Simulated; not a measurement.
All-electron atom: Ag+ in [Kr] 4d10. All-electron calculation, scalar-relativistic Kohn-Sham, LB94 model potential, spin-unpolarised, spherical densities, finite nucleus; Fermi nuclear charge, rms radius 4.5454 fm. Program: a radial shooting solver on a logarithmic mesh with Libxc functionals.

Normalised radial functions P(r) = r R(r), r in bohr:

r,3d,4d,5p
0.00166,0.0000,0.0000,0.0005
0.002213,0.0000,0.0000,0.0009
0.002976,0.0001,0.0000,0.0015
0.003969,0.0002,0.0001,0.0025
0.005336,0.0005,0.0002,0.0042
0.007175,0.0011,0.0004,0.0070
0.009569,0.0024,0.0008,0.0114
0.01287,0.0054,0.0018,0.0185
0.01716,0.0118,0.0039,0.0291
0.02307,0.0258,0.0085,0.0447
0.03077,0.0540,0.0178,0.0646
0.04137,0.1112,0.0365,0.0879
0.05518,0.2147,0.0703,0.1070
0.07418,0.3976,0.1294,0.1106
0.09894,0.6723,0.2163,0.0829
0.133,1.0461,0.3284,0.0118
0.1774,1.4274,0.4259,-0.0854
0.2385,1.6925,0.4470,-0.1619
0.3207,1.6764,0.3107,-0.1429
0.4277,1.3452,-0.0015,-0.0040
0.5751,0.8142,-0.4253,0.1875
0.767,0.3567,-0.7660,0.2736
1.031,0.1005,-0.9004,0.1595
1.375,0.0177,-0.8084,-0.1117
1.849,0.0015,-0.5818,-0.4173
2.466,0.0001,-0.3423,-0.6007
3.316,0.0000,-0.1526,-0.5860
4.423,0.0000,-0.0492,-0.4029
5.946,0.0000,-0.0095,-0.1818
7.931,0.0000,-0.0010,-0.0513
10.66,0.0000,0.0000,-0.0073

3d: eigenvalue -384.20 eV, 0 radial nodes, <r> = 0.344 bohr, 90 % of the charge inside 0.544 bohr. 4d: eigenvalue -22.778 eV, 1 radial node at r = 0.427 bohr, <r> = 1.38 bohr, 90 % of the charge inside 2.21 bohr. 5p (empty): eigenvalue -11.829 eV, 3 radial nodes at r = 0.138, 0.430, 1.24 bohr, <r> = 3.27 bohr, 90 % of the charge inside 4.83 bohr.

Cost: the calculation behind this needed 3.6 s on one thread (processor not recorded).
